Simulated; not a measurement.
Neutral tennessine inside a hard spherical wall (all orbitals vanish at R), configuration held at [Rn] 5f14 6d10 7s2 7p5 and not refilled when levels cross. Method: scalar-relativistic Kohn-Sham, PBE, spin-polarised, spherical densities, finite nucleus; open shells are filled with parallel spins first (spin-orbit coupling, left out, can overturn this in heavy ions); Fermi nuclear charge, rms radius 6.13 fm (estimated from 0.836 A^(1/3) + 0.57 fm); computed with a radial shooting solver on a logarithmic mesh with Libxc functionals. Eigenvalues in eV for spin up, with the zero of energy where the potential of the charges vanishes at infinity; a dash marks a level that is unbound or too diffuse for the functional's potential to be trusted. A positive occupied level is held by the wall or, in an anion where self-interaction has pushed it up, behind a barrier. The pressure on the wall is -dE/dV.

R (bohr)  E (hartree)  kinetic (hartree)    e(6p)    e(6d)    e(7s)   e(7p)  e(7d, empty)  e(6f, empty)  pressure (GPa)
free      -52888.6588          73095.801  -103.09  -31.229  -24.737  -6.409             -             -               0
20        -52888.6588          73095.801  -103.09  -31.229  -24.737  -6.409             -             -        < 0.0001
12        -52888.6588          73095.801  -103.09  -31.227  -24.735  -6.407         1.177         3.337        0.000396
10        -52888.6586          73095.804  -103.07  -31.208  -24.718  -6.392         1.606         4.428         0.00826
8         -52888.6551          73095.835  -102.90  -31.044  -24.565  -6.258         2.614         6.254           0.179
7         -52888.6450          73095.911  -102.57  -30.720  -24.269  -5.986         3.697         7.654           0.860
5         -52888.4652          73096.931  -99.708  -27.978  -21.860  -3.327        10.281        13.288            24.5
4         -52887.8660          73099.876  -94.833  -23.453  -17.839   2.330        21.595        20.543             172
3.5       -52886.9398          73104.237  -89.854  -18.930  -13.457   9.170        33.965        27.503             530
3         -52884.6152          73114.819  -80.927  -10.767   -4.535  23.398        57.481        39.781            1900
2.5       -52877.9888          73143.270  -63.807    5.951   16.782  56.797        106.82        64.359            8290

Cost: 11 timed runs behind this needed 0.36 to 0.42 s of wall time each (median 0.38 s), on one thread (processor not recorded).
